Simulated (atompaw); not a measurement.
**rubidium (Rb): PAW (atompaw) pseudisation with PBE, scalar-relativistic reference atom.**

The input file (atompaw 4.2.0.5):

```
Rb 37
GGA-PBE scalarrelativistic loggrid 1500 logderivrange -3 5 201
5 5 4 0 0 0
5 0 0.5
5 1 0
4 2 0.5
0 0 0
c
c
c
c
v
c
c
v
v
c
v
2
3.00 2.95 2.30 2.05
y
0.65
n
n
y
4.75
n
custom rrkj gramschmidtortho besselshape
bessel
3.00
3.00
2.20
2.50
3.00
3.00
PWSCFOUT
UPFDX 0.0125d0 UPFXMIN -7.d0 UPFZMESH 37.d0
END
```

Command:

```bash
atompaw < Rb.input > Rb.log
```

The program printed (summary file):

```
[... start of the log left out ...]
   Valence                  :     -221.46187996500032

 PAW parameters:
       lmax =            2
         rc =    3.0189097798749014
        irc =         1115
   rc_shape =    2.9679479326870677
    rc_vloc =    2.3186979158961778
    rc_core =    2.0581911194652536
   Vloc: truncated form - Vps(r)=A.sin(qr)/r for r<rc
   Projector type: RRKJ pseudization + Gram-Schmidt ortho.
   Bessel compensation charge shape zeroed at   2.9679E+00

 Number of basis functions     6
 No.   n  nodes  l      Energy         Cp coeff         Occ
  1    5    4    0   -0.1943101E+00  0.1000000E+01  0.5000000E+00
  2  999    5    0    0.6500000E+00 -0.5703620E+01  0.0000000E+00
  3    4    2    1   -0.1228732E+01  0.1000000E+01  0.6000000E+01
  4    5    3    1   -0.8104681E-01  0.1847549E+00  0.0000000E+00
  5    4    1    2   -0.2851604E-01  0.1000000E+01  0.5000000E+00
  6  999    2    2    0.4750000E+01  0.5562961E-01  0.0000000E+00

 Eigenvalues of overlap operator (in the basis of projectors):
    1       -2.67522754E-03
    2        1.56366012E-01
    3        6.05474906E-01
    4        3.95696734E+01
    5        3.04006269E+02
    6        3.54612314E+02

The overlap operator has at least one negative eigenvalue!
It might be not positive definite...
Program is stopping.
This probably means that your projectors are too similar
or that your PAW basis is incomplete.
Advice: try to change your input parameters (f.i. : reference energies).
```

The run stopped because the overlap operator built from these waves and projectors is not positive definite.

The run took about 1.7 min on one core of a shared server CPU.
